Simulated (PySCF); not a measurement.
## Finite-field polarisability of K⁻ (potassium, charge -1)

[Ar] 4s2, closed-shell 1S. Computed with PySCF 2.14 in dyall-av3z (25s18p5d2f, 118 functions), with the non-relativistic Hamiltonian (point nucleus). Frozen: [Ar]. Energy changes in a uniform field (μhartree):

```tsv
axis	F (au)	HF	MP2	CCSD	CCSD(T)
x	0.00028	-98.992	-84.661	-69.117	-69.117
x	0.00056	-397.929	-343.792	-279.495	-279.495
y	0.00028	-98.992	-84.661	-69.117	-69.117
y	0.00056	-397.929	-343.792	-279.495	-279.495
```

By symmetry the remaining axis equals y.

**Question.** Derive α along x at CCSD(T) from the two fields.

**Answer.** With ΔE = −αF²/2 − γF⁴/24, α = −(16 ΔE(F) − ΔE(2F))/(6F²) = 1757 bohr³.

**Question.** And the mean polarisability at each level?

**Answer.** The components xx, yy, zz at CCSD(T) are 1757, 1757, 1757, the third axis being equal by symmetry to one of the two computed. Means: HF 2521, MP2 2149, CCSD 1757, CCSD(T) 1757 bohr³.

The polarisability of an anion needs two sets of diffuse s and p functions; this basis lacks them, so these values show the method and not the converged property.
